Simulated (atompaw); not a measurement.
**zinc: variants of one PAW (atompaw) potential**

Base potential:

| Item | Value |
| --- | --- |
| Element | zinc (Zn) |
| Generator | atompaw 4.2.0.5 |
| Type | PAW |
| Functional | PBE |
| Relativity | scalar-relativistic |
| Frozen core | [Ar] |
| Valence charge | 12 |
| Reference configuration | 3d10 4s1.5 4p0 (charge +0.5) |
| Partial waves | 4s (bound): rc 2.60 bohr; 4s channel at 2.4 Ry: rc 2.00 bohr; 4p (bound, empty): rc 2.60 bohr; 4p channel at 0.85 Ry: rc 2.60 bohr; 3d (bound): rc 0.70 bohr; 3d channel at -0.2 Ry: rc 0.70 bohr; 4f channel at -0.1 Ry: rc 2.60 bohr |
| Local potential | ultrasoft scheme with l = 4 at -0.5 Ry, radius 1.75 bohr |
| Core correction | smooth core density matched at 1.50 bohr |
| Augmentation charge | sinc compensation charge, radius 2.05 bohr; PAW radius 2.60 bohr; waves and projectors: custom polynom vanderbiltortho |

Cutoffs, loose and tight: the cutoffs (Ry, on a coarse ladder) from which the occupation-weighted sum of valence levels, in a spherical-Bessel basis at the reference potential, stays within 10 and 1 mRy of its value at 400 Ry. They see the waves, projectors and local potential, not the compensation charge or the core. A dash means not determined.

```tsv
change	outcome	cutoff, loose	cutoff, tight	bound ghosts
base	generated	300 Ry	over 300 Ry	none
all radii scaled by about 0.77 (s 2.00, p 2.00, d 0.54, f 2.00 bohr); local potential ultrasoft scheme with l = 4 at -0.5 Ry, radius 1.34 bohr; augmentation sinc compensation charge, radius 1.58 bohr; PAW radius 2.00 bohr; waves and projectors: custom polynom vanderbiltortho; core correction smooth core density matched at 1.16 bohr	failed: atompaw: The overlap operator has at least one negative eigenvalue!	–	–	–
all radii scaled by about 0.85 (s 2.22, p 2.22, d 0.60, f 2.22 bohr); local potential ultrasoft scheme with l = 4 at -0.5 Ry, radius 1.48 bohr; augmentation sinc compensation charge, radius 1.74 bohr; PAW radius 2.22 bohr; waves and projectors: custom polynom vanderbiltortho; core correction smooth core density matched at 1.28 bohr	generated	over 300 Ry	over 300 Ry	none
all radii scaled by about 0.89 (s 2.32, p 2.32, d 0.62, f 2.32 bohr); local potential ultrasoft scheme with l = 4 at -0.5 Ry, radius 1.56 bohr; augmentation sinc compensation charge, radius 1.82 bohr; PAW radius 2.32 bohr; waves and projectors: custom polynom vanderbiltortho; core correction smooth core density matched at 1.34 bohr	generated	over 300 Ry	over 300 Ry	none
all radii scaled by about 1.04 (s 2.72, p 2.72, d 0.72, f 2.72 bohr); local potential ultrasoft scheme with l = 4 at -0.5 Ry, radius 1.82 bohr; augmentation sinc compensation charge, radius 2.14 bohr; PAW radius 2.72 bohr; waves and projectors: custom polynom vanderbiltortho; core correction smooth core density matched at 1.56 bohr	generated	300 Ry	over 300 Ry	none
all radii scaled by about 1.15 (s 3.00, p 3.00, d 0.80, f 3.00 bohr); local potential ultrasoft scheme with l = 4 at -0.5 Ry, radius 2.02 bohr; augmentation sinc compensation charge, radius 2.36 bohr; PAW radius 3.00 bohr; waves and projectors: custom polynom vanderbiltortho; core correction smooth core density matched at 1.72 bohr	generated	260 Ry	over 300 Ry	none
all radii scaled by about 1.21 (s 3.14, p 3.14, d 0.84, f 3.14 bohr); local potential ultrasoft scheme with l = 4 at -0.5 Ry, radius 2.12 bohr; augmentation sinc compensation charge, radius 2.48 bohr; PAW radius 3.14 bohr; waves and projectors: custom polynom vanderbiltortho; core correction smooth core density matched at 1.82 bohr	generated	230 Ry	over 300 Ry	none
```

(1) What comes out with this change to the base: all radii scaled by about 1.27 (s 3.30, p 3.30, d 0.88, f 3.30 bohr); local potential ultrasoft scheme with l = 4 at -0.5 Ry, radius 2.22 bohr; augmentation sinc compensation charge, radius 2.60 bohr; PAW radius 3.30 bohr; waves and projectors: custom polynom vanderbiltortho; core correction smooth core density matched at 1.90 bohr?

Answers

(1) outcome: generated; cutoff, loose: 200 Ry; cutoff, tight: over 300 Ry; bound ghosts: none.

Reading the sweep of the scale of all radii (base = 1) (base included, trends over the rows without a ghost): The loose cutoff falls from 300 Ry at 1 to 200 Ry at 1.27. A larger radius leaves more room for a smooth pseudo-wave, so fewer plane waves are needed; a smaller one forces it to follow the all-electron wave where it bends sharply. The generation fails at 0.77.

Cost: 8 timed runs behind this (1 unconverged or failed) lasted 3.4 to 3.9 s of wall time each (median 3.8 s), on one thread (processor not recorded).
